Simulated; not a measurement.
Values are calculated unless marked as measured or tabulated.
Exchange energies: the exact (Fock) value of the Kohn-Sham orbitals and density-functional approximations, as 100 (|E| - |E exact|)/|E exact|, negative where the magnitude is too small. Species: Cn [Rn] 5f14 6d10 7s2; Og [Rn] 5f14 6d10 7s2 7p6; Cd [Kr] 4d10 5s2; Re+ [Xe] 4f14 5d5 6s1. Code: a radial shooting solver on a logarithmic mesh with Libxc functionals. Model: non-relativistic Kohn-Sham, LDA (Slater exchange, Perdew-Wang correlation), spin-polarised, spherical densities, point nucleus. Every spin shell is full or empty, so the densities are truly spherical. Functionals are evaluated on that one density, not self-consistently.

| functional | Cn | Og | Cd | Re+ |
|---|---|---|---|---|
| exact (hartree) | -595.151 | -645.651 | -148.688 | -309.755 |
| LDA | -3.28 | -3.22 | -4.88 | -3.81 |
| PBEsol | -1.59 | -1.57 | -2.25 | -1.74 |
| RPBE | -0.26 | -0.27 | -0.18 | -0.11 |
| OPTX | +2.25 | +2.29 | +1.23 | +1.93 |
| WC | -0.56 | -0.56 | -0.82 | -0.53 |
| AM05 | -3.14 | -3.08 | -4.54 | -3.60 |
| B86b | -0.05 | -0.06 | +0.05 | +0.12 |
| G96 | +0.46 | +0.45 | +0.39 | +0.57 |
| EV93 | -0.61 | -0.63 | -0.23 | -0.39 |
| APBE | +0.16 | +0.14 | +0.37 | +0.37 |
| SCAN | -0.06 | -0.09 | +0.21 | +0.15 |
| r2SCAN | -0.27 | -0.30 | -0.06 | -0.09 |
| MVS | 0.00 | -0.03 | +0.09 | +0.14 |

Cost: 4 timed runs behind this took 0.25 to 0.43 s of wall time each, on one thread (processor not recorded).
